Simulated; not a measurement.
Cost and result up the ladder for the cluster Ge₅C (6 atoms). Charge 0, multiplicity 1. Geometry: PBE-D4/def2-SVP.

```
atom    x (Å)    y (Å)    z (Å)
 Ge1   0.5410  -0.0598   2.1954
 Ge2  -1.2663  -0.7174   0.5234
 Ge3   1.4364  -0.5565  -0.1382
 Ge4  -0.0170   1.8492   0.3804
 Ge5  -0.4291  -1.0498  -2.0083
  C6  -0.2651   0.5344  -0.9527
```

The program on 4 threads of Intel Xeon 6975P-C on a shared host. Times are rough, and most runs start from the orbitals of an earlier one. r2SCAN0-D4/def2-TZVP serves as the yardstick here, not as an exact answer. Differences are given only for rows in sets of like size (and for xTB, whose basis is part of the method), since another set adds its own error. Binding counts from free atoms at the same level (Ge triplet, C triplet; other spins of the atoms weren't run), without zero-point energy or a counterpoise term.

B3LYP takes the VWN-RPA correlation. Correlated methods freeze 46 core orbitals; core or outer-core shells of Ge are correlated, in sets that lack core-valence functions. The rows differ in basis, and correlated rows in double-zeta sets carry the largest basis error. Another isomer (singlet) lies 0.48 eV lower at PBE0-D4/def2-TZVP; other spin states weren't run for this one.

Correlated methods converge slowly with the basis, most of all in double-zeta sets.

```
                         level  functions  wall time
PBE-D4/def2-TZVP (with forces)        271      3.1 s
           r2SCAN-D4/def2-TZVP        271      5.5 s
            B3LYP-D4/def2-TZVP        271        7 s
             PBE0-D4/def2-TZVP        271        9 s
          r2SCAN0-D4/def2-TZVP        271      9.5 s
              CCSD(T)/def2-SVP        174       25 s
```

(1) Estimate what each level gives for the binding energy per atom (eV).

Answers

(1) 
```json
{"level": "PBE-D4/def2-TZVP (with forces)", "binding energy per atom (eV)": "3.63", "difference from r2SCAN0-D4/def2-TZVP (eV)": "0.30"}
{"level": "r2SCAN-D4/def2-TZVP", "binding energy per atom (eV)": "3.49", "difference from r2SCAN0-D4/def2-TZVP (eV)": "0.15"}
{"level": "B3LYP-D4/def2-TZVP", "binding energy per atom (eV)": "3.31", "difference from r2SCAN0-D4/def2-TZVP (eV)": "-0.02"}
{"level": "PBE0-D4/def2-TZVP", "binding energy per atom (eV)": "3.45", "difference from r2SCAN0-D4/def2-TZVP (eV)": "0.12"}
{"level": "r2SCAN0-D4/def2-TZVP", "binding energy per atom (eV)": "3.33", "difference from r2SCAN0-D4/def2-TZVP (eV)": "0.00"}
{"level": "CCSD(T)/def2-SVP", "binding energy per atom (eV)": "3.03", "difference from r2SCAN0-D4/def2-TZVP (eV)": "–"}
```
